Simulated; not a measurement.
`[AlH2][O]C[SeH]`. The species carries charge 0 and has multiplicity 1.

```xyz
9

Al   -1.117   -0.355   -0.854
O    -0.588    1.044    0.096
C     0.398    0.669    0.937
Se    1.168   -1.118    0.285
H    -2.216   -1.279   -0.180
H    -0.926   -0.240   -2.422
H     1.248    1.356    0.970
H     0.072    0.418    1.954
H     1.961   -0.495   -0.785
```

Question: List the harmonic frequencies (cm⁻¹, unscaled) at PBE0-D4/def2-TZVP. (Best estimate.)

Answer: the program gave: 98, 182, 286, 306, 465, 503, 543, 628, 650, 702, 770, 957, 1175, 1229, 1292, 1504, 1916, 1930, 2439, 3024, 3094.

Question: Is this a minimum?

Answer: Yes, all 21 modes are real.

Question: Give the ideal-gas thermochemistry at 298.15 K and 1 bar (rigid rotor, harmonic oscillator; point group C1, symmetry number 1).

Answer: Zero-point energy 141.7 kJ/mol; H(298) − E = 160.6 kJ/mol; entropy 333.4 J/(mol·K), of which translation 170.4, rotation 112.0, vibration 51.0; G(298) − E = 61.2 kJ/mol. Modes under 100 cm⁻¹ are hindered rotations or soft bends, so the harmonic entropy is rough.

Question: And at 400, 500, 600, 800 and 1000 K?

Answer: 
| T (K) | H − E (kJ/mol) | S (J/mol/K) | G − E (kJ/mol) |
| --- | --- | --- | --- |
| 400 | 171.5 | 364.7 | 25.6 |
| 500 | 183.8 | 392.1 | -12.2 |
| 600 | 197.3 | 416.7 | -52.7 |
| 800 | 227.2 | 459.6 | -140.5 |
| 1000 | 260.0 | 496.1 | -236.1 |

Wall-clock times of runs on this molecule (9 atoms): PBE0-D4/def2-TZVP relaxation, 31 s; PBE0-D4/def2-TZVP vibrational analysis, 2 min. They ran on 4 threads of Intel Xeon Platinum 8259CL. The hosts were shared, so the times are rough. The program was a development build.
